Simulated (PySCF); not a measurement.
Isomers C8H13PSi:

A. `C[Si](C)(C)c1ccpcc1`
B. `C[Si](C)(C)c1ccccp1`
C. `C[Si](C)(C)c1cccpc1`

Spectrum 1. $^{1}$H NMR (500 MHz, computed): δ 9.36 (m, 1H), 8.26 (m, 1H), 8.11 (m, 1H), 7.65 (m, 1H), 0.38 (s, 9H). $^{13}$C{$^{1}$H} NMR (computed): δ 184.5 (C), 166.4 (CH), 142.0 (CH), 137.6 (CH), 131.7 (CH), 1.3 (CH3).

Spectrum 2. $^{1}$H NMR (500 MHz, computed): δ 9.30 (m, 1H), 9.26 (m, 1H), 8.15 (m, 1H), 7.85 (m, 1H), 0.30 (s, 9H). $^{13}$C{$^{1}$H} NMR (computed): δ 169.9 (CH), 166.3 (CH), 151.8 (C), 138.4 (CH), 136.5 (CH), -0.7 (CH3).

Spectrum 3. $^{1}$H NMR (500 MHz, computed): δ 9.21 (m, 2H), 8.24 (m, 2H), 0.29 (s, 9H). $^{13}$C{$^{1}$H} NMR (computed): δ 163.8 (CH), 146.6 (C), 142.9 (CH), -0.7 (CH3).

In vacuum, non-relativistic, one conformer, fast rotation and ring inversion assumed for equivalent nuclei. NMR shieldings at PBE0/pcSseg-1/GIAO; geometry from GFN2-xTB; PySCF 2.14.

δ = σ(ref) − σ, references computed at the same level: $^{1}$H (σref 31.72) and $^{13}$C (σref 186.93) against TMS. Splittings of carbon signals by F and P are missing where no couplings were computed. Where no couplings were computed, multiplicities follow the n + 1 count of equivalent neighbours, and m marks all less simple cases (inequivalent or close neighbours, rings, F or P nearby). Shifts are as computed. Against solution values, carbons near 30 ppm lie about +3 ppm off and those near 130 ppm about +5 ppm. Of 1211 compounds with measured shifts, 218 miss one by over three times the rms of a fit or turn the order of signals round; such compounds aren't used in these exercises.

Q: Which spectrum belongs to which compound?

A: 1–B, 2–C, 3–A.

- Spectrum 1 (B): 6 $^{13}$C signals; δC 137.6 is an aromatic CH; δC 131.7 is an aromatic CH.
- Spectrum 2 (C): 6 $^{13}$C signals; δC 138.4 is an aromatic CH; δC 136.5 is an aromatic CH.
- Spectrum 3 (A): 4 $^{13}$C signals; δC -0.7 is a methyl carbon bonded to Si; δH 9.21 is the hydrogen on an aromatic CH.

Cost: 3 timed runs behind this (PBE0/pcSseg-1 NMR shielding; inputs of 23 atoms) needed 63 s to 2.8 min of wall time each, on one thread of Arm Neoverse V2 (where recorded). Some hosts were shared with other jobs.
